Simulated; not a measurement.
Input (PBE/def2-TZVPD):

Input:
```yaml
crystal:
  periodic: [false, false, false]
  atoms:
    - {symbol: F, position_ang: [-0.67566523, -0.86675447, -1.05113861]}
    - {symbol: C, position_ang: [-0.53150033, -0.06471911, -0.00882361]}
    - {symbol: F, position_ang: [-0.72804288, -0.73213894, 1.11651482]}
    - {symbol: Cl, position_ang: [0.93072794, 0.86931502, -0.03149672]}
basis:
  gaussian:
    orbitals: def2-TZVPD
hamiltonian:
  xc: {name: PBE}
total_charge: 1
```

Output:

```
Functional definition: PBE
integrals: 0.07 GiB planned
848 factors; their error is unknown
mean field: 0.52 GiB planned
mean field evaluation 1: about -18963.5389 eV, gradient 8.0e1 eV
mean field evaluation 2: about -18894.1912 eV, gradient 2.1e2 eV
mean field evaluation 4: about -18968.4844 eV, gradient 4.6e1 eV
mean field evaluation 8: about -18973.7593 eV, gradient 9.9e-2 eV
mean field evaluation 16: about -18973.7478 eV, gradient 2.6e-5 eV
mean field -18973.74781224 eV, -697.2723712316 hartree, gradient 2.6e-5 eV, S^2 0.000000; 0 other end points of the search recorded, 0 dependent functions left out
reference -18973.74785306 eV, -697.2723727316 hartree; 20, 20 occupied and 143, 143 virtual orbitals, 848 factors
Total energy: -18973.74785306 eV, -697.2723727316 hartree
```

This state (charge 1, singlet) is run at the relaxed geometry of the species with charge 0 and multiplicity 2.
